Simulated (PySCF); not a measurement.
Relatives of 2-bromopropene: ionisation energy (adiabatic, 0 K with zero-point energy, eV)

These are calculated values, ωB97X-D3(BJ)/ma-def2-TZVP in PySCF (grid level 2) at geometries from PBE0-D3(BJ)/def2-SVP. The prefix ma- adds one diffuse s and one diffuse p function on all atoms but H. ωB97X-D3(BJ) is ωB97X-V with D3(BJ) in place of VV10. Zero-point energies come from unscaled PBE0-D3(BJ)/def2-SVP harmonic frequencies.

Starting point: 2-bromopropene, `C=C(C)Br` (C3H5Br), 9.28.

```jsonl
{"molecule": "isoprene, C=CC(=C)C (C5H8)", "value": "8.59", "change": "-0.69"}
{"molecule": "C=C(C)CN (C4H9N)", "value": "8.63", "change": "-0.64"}
{"molecule": "methallyl alcohol, C=C(C)CO (C4H8O)", "value": "8.93", "change": "-0.35"}
{"molecule": "2-methyl-1-buten-3-yne, C#CC(=C)C (C5H6)", "value": "8.97", "change": "-0.31"}
```

Gas phase, one low conformer a species, no spin-orbit coupling; the best conformer of a species may have been missed, which can turn small differences round.

Problem. How does the value change on going from the starting point to `C=C(C)P` (C3H7P)?

Solution. It falls by 0.74 to 8.54.

Differences come from unrounded values, so a last digit can differ from that of the printed terms.

Timing: 6 timed runs behind this (inputs of 9 to 14 atoms) took 7.2 to 15 min of wall time each (median 11 min), on one thread of various AMD EPYC, Arm Neoverse and Intel Xeon processors. The hosts were shared, so the times are rough.
